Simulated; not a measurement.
Computed with an electronic-structure code on PBE0-D4/def2-TZVP structures; ΔE is electronic, products minus reactants. CCSD(T)/CBS is the MP2 limit (def2-TZVPP, def2-QZVPP) plus CCSD(T) − MP2 in def2-TZVPP, frozen cores. This one scheme is used for every species. DFT in def2-TZVPP. For Ge outer-core shells are correlated without core-valence functions, which leaves a few kJ/mol of doubt a bond. Scalar relativity is left out up to krypton. One conformer a species, not always the lowest.

Consider the formal exchange of groups at the Si–N bond: `CB1O[SiH]1N` + GeH₄ → `CB1O[SiH]1[GeH3]` + NH₃.

`CB1O[SiH]1N`:

Cartesian coordinates in Å:
```
C -0.642 -1.593 1.428
B -0.437 -0.578 0.277
O -1.225 0.409 -0.212
Si 0.247 0.471 -1.148
N 1.235 1.845 -1.028
H -0.521 -2.617 1.063
H -1.627 -1.495 1.892
H 0.124 -1.453 2.197
H -0.086 0.321 -2.582
H 1.215 2.589 -1.704
H 1.717 2.101 -0.183
```

GeH₄:

Cartesian coordinates in Å:
```
Ge 0.000 0.000 0.000
H -0.714 -1.010 0.908
H -1.033 0.951 -0.618
H 0.738 -0.749 -1.117
H 1.009 0.808 0.827
```

`CB1O[SiH]1[GeH3]`:

Z-matrix (Å, degrees):
```
C
B 1 1.545
H 1 1.093 2 112.1
H 1 1.094 2 110.1 3 -121.5
H 1 1.094 2 110.2 3 121.7
O 2 1.342 1 134.1 3 0.4
Si 2 1.916 1 163.3 3 -179.6
Ge 7 2.374 2 125.7 1 -96.1
H 7 1.488 2 121.9 1 95.1
H 8 1.537 7 109.9 2 6.1
H 8 1.539 7 109.5 2 125.2
H 8 1.539 7 111.8 2 -114.8
```

NH₃:

Z-matrix (Å, degrees):
```
N
H 1 1.013
H 1 1.013 2 107.1
H 1 1.013 2 107.1 3 -114.5
```

Q: Is it downhill or uphill in electronic energy at CCSD(T)/CBS, and by how much? (Estimate.)

A: the program gave: Uphill: ΔE = +46.1 kJ/mol.

Q: What do these levels give: PBE, r2SCAN, SCS-MP2/def2-TZVPP, HF/def2-QZVPP, MP2/def2-QZVPP, HF/CBS(def2)? (Estimate.)

A: The calculation gave: PBE 34.0, r2SCAN 44.5, SCS-MP2/def2-TZVPP 54.5, HF/def2-QZVPP 68.9, MP2/def2-QZVPP 51.6, HF/CBS(def2) 69.2 kJ/mol.

Largest T1 diagnostic among the species: 0.014.

In def2-TZVPP, CCSD(T) changes the Hartree–Fock value by −20.0 kJ/mol (the triples alone add −3.2 kJ/mol) and MP2 changes it by −15.5 kJ/mol. From PBE to PBE0 (25 % exact exchange), in def2-TZVPP and without D4, ΔE moves by +6.4 kJ/mol.

Wall times of runs on species here (4 to 12 atoms): PBE0-D4/def2-TZVPP single point (4 runs), 0.46 to 4 s each on 2 to 4 threads; PBE0-D4/def2-TZVP vibrational analysis (2 runs), 7.5 to 17 s each on 2 threads; PBE0-D4/def2-TZVP relaxation (4 runs), 2.4 to 69 s each on 2 to 4 threads; CCSD(T)/def2-QZVPP single point (2 runs), 10 to 33 s each on 2 threads; MP2/def2-QZVPP single point (2 runs), 20 to 28 s each on 4 threads; CCSD(T)/def2-TZVPP single point (4 runs), 1.6 s to 5.1 min each on 2 to 4 threads. They ran on various AMD EPYC and Arm Neoverse processors (where recorded). Some hosts were shared, so the times are rough. The program was a development build.
